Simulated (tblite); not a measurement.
Task: What does the GFN2-xTB structure of InChI=1S/C5H12NPSi/c1-5(2,8-7)3-4-6/h3,7-8H2,1-2H3 look like in three dimensions?

Result: 
```
atom  x, y, z in Å
C1    -1.659   -0.349    0.939
C2    -0.523   -0.218   -0.070
C3    -0.775   -1.150   -1.255
C4    -0.480    1.225   -0.607
C5    -0.187    2.174    0.430
N6     0.052    2.917    1.267
Si7    1.163   -0.657    0.750
P8     2.714    0.008   -0.724
H9    -1.524    0.346    1.765
H10   -1.692   -1.357    1.346
H11   -2.621   -0.139    0.470
H12   -0.872   -2.178   -0.914
H13   -1.695   -0.877   -1.774
H14    0.047   -1.102   -1.968
H15   -1.441    1.492   -1.061
H16    0.296    1.310   -1.377
H17    1.246   -2.114    0.897
H18    1.265   -0.039    2.075
H19    2.902    1.256   -0.156
H20    3.778   -0.538   -0.035
```

Any rigid rotation of these coordinates is as good. Atoms count from 1 in this order. Of the pairs four or more bonds apart, C5···H9 is among the closest relative to their van der Waals radii: 2.63 Å, 91 % of the sum of Bondi's values. Si7 (SiH2 silicon) is distorted tetrahedral (angles from 105.0° to 114.9°). The 4 C–C bonds span 1.437 Å (C4–C5, drawn single) to 1.541 Å (C2–C4, drawn single), a spread of 0.104 Å. P8 (three-coordinate phosphorus) is pyramidal (angles 95.3°, 95.0° and 92.7°, sum 283.1°, 0.83 Å off the plane of its three neighbours).

Bonds between heavy atoms (Å): C1–C2 1.526, C2–C3 1.528, C2–C4 1.541, C4–C5 1.437, C5≡N6 1.144, C2–Si7 1.925, Si7–P8 2.241.

Computed geometry: GFN2-xTB, gas phase.

Point group: C1 (no symmetry element, even within 0.4 Å). Its GFN2-xTB frequencies are all real (lowest 34 cm⁻¹). One conformer, not necessarily the lowest (C1–C2–C4–C5 63°, C1–C2–Si7–P8 -168°, C2–Si7–P8–H 94° and -173°).

The run took 2.4 s on an Arm Neoverse N1 with one thread, no GPU, shared host. That covers the optimisation of the geometry.
